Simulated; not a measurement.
A set of 12 reactions (ligand exchange), with CCSD(T)/CBS values in kJ/mol:

```
                                                           reaction      ΔE
                        `B[SiH2]OCC` + `OBF` → `BOBF` + `CCO[SiH3]`  -140.7
           `[CH3][Al]([OH])[SH]` + H₂S → `[OH][Al]([SH])[SH]` + CH₄  -110.7
                `C[CH2][InH][NH2]` + NH₃ → `[NH2][InH][NH2]` + `CC`   -36.6
`CB(C)[SiH2]Cl` + `N[Si](F)(F)Cl` → `F[Si](F)(Cl)N[SiH2]Cl` + `CBC`   -80.5
                        `O[SiH2][SeH]` + H–F → `F[SiH2][SeH]` + H₂O   -40.9
 `[SiH3][O][In]([SH])[Br]` + H₂S → `[SH][In]([SH])[Br]` + `O[SiH3]`   -43.5
                       `F[Si]1(F)BC1` + HBr → `F[Si]1(Br)BC1` + H–F    40.2
                            `BCC#C` + `NC(F)S` → `BNC(F)S` + `C#CC`  -138.8
        `B[SiH]([SiH3])Cl` + `O[SiH3]` → `B[SiH](Cl)O[SiH3]` + SiH₄  -114.1
        `FC(F)(F)B(Cl)Cl` + `O[SiH3]` → `[SiH3]OB(Cl)Cl` + `FC(F)F`  -161.8
                      `CB(C)[SiH2]Cl` + H–F → `CB(C)F` + `[SiH3]Cl`  -164.8
                    `B[SiH]([SiH3])Cl` + H–F → `B[SiH](F)Cl` + SiH₄  -130.1
```

Computed with an electronic-structure code on PBE0-D4/def2-TZVP structures; ΔE is electronic, products minus reactants. CCSD(T)/CBS is the MP2 limit (def2-TZVPP, def2-QZVPP) plus CCSD(T) − MP2 in def2-TZVPP, frozen cores. This one scheme is used for every species. DFT in def2-TZVPP. B3LYP here is the variant with VWN-RPA as its local correlation; programs differ in this. Elements past krypton have def2 core potentials. For Br, In, Se outer-core shells are correlated without core-valence functions, which leaves a few kJ/mol of doubt a bond. Scalar relativity is left out up to krypton. Each species was taken in one conformer, which may not be the lowest.

Task: Give the mean, mean absolute and largest difference (level minus CCSD(T)/CBS, kJ/mol) for: PBE-D4, r2SCAN-D4, ωB97X-V, ωB97M-V, B2PLYP, PBE0, B3LYP, HF/def2-TZVPP, SCS-MP2/def2-TZVPP, CCSD(T)/def2-TZVPP, HF/def2-QZVPP, MP2/def2-QZVPP, MP2/CBS(def2), CCSD/CBS(def2). (An estimate is asked.)

Result: the program gave:
| level | mean | mean absolute | largest |
| --- | --- | --- | --- |
| PBE-D4 | 7.6 | 10.3 | 26.6 |
| r2SCAN-D4 | 0.4 | 3.7 | 7.6 |
| ωB97X-V | 0.1 | 3.4 | -8.5 |
| ωB97M-V | -1.7 | 3.9 | -11.2 |
| B2PLYP | -3.9 | 5.5 | -16.5 |
| PBE0 | 3.3 | 6.5 | 19.2 |
| B3LYP | -2.9 | 6.0 | -19.8 |
| HF/def2-TZVPP | -12.8 | 17.8 | -37.4 |
| SCS-MP2/def2-TZVPP | -5.0 | 6.1 | -14.6 |
| CCSD(T)/def2-TZVPP | -0.4 | 2.1 | -5.9 |
| HF/def2-QZVPP | -13.2 | 18.7 | -38.0 |
| MP2/def2-QZVPP | -3.7 | 4.2 | -7.4 |
| MP2/CBS(def2) | -3.4 | 3.8 | -7.3 |
| CCSD/CBS(def2) | -1.1 | 2.2 | -4.5 |

The largest T1 diagnostic in the set is 0.015, for `[NH2][InH][NH2]` (customary mark 0.02).

CCSD(T)/CBS is a level of theory with its own doubt, and the functionals carry their triple-zeta basis error, so these figures describe this set and don't rank the functionals.

Wall-clock times of runs on species here (2 to 14 atoms): PBE-D4/def2-TZVPP single point (39 runs), 0.2 to 5.5 s each on 2 to 4 threads, plus one NVIDIA H100 GPU for one of the runs; B97M-V/def2-TZVPP single point (35 runs), 0.45 to 16 s each on 2 to 4 threads, plus one NVIDIA H100 GPU for one of the runs; MP2/def2-QZVPP single point (25 runs), 4.3 to 35 s each on 2 to 4 threads, plus one NVIDIA H100 GPU for one of the runs; PBE0-D4/def2-TZVP vibrational analysis (34 runs), 0.8 s to 3.8 min each on 2 to 4 threads, plus one NVIDIA H100 GPU for one of the runs. They ran on various AMD EPYC, Arm Neoverse and Intel Xeon processors (where recorded). Some hosts and some GPUs were shared with other jobs. The program was a development build.
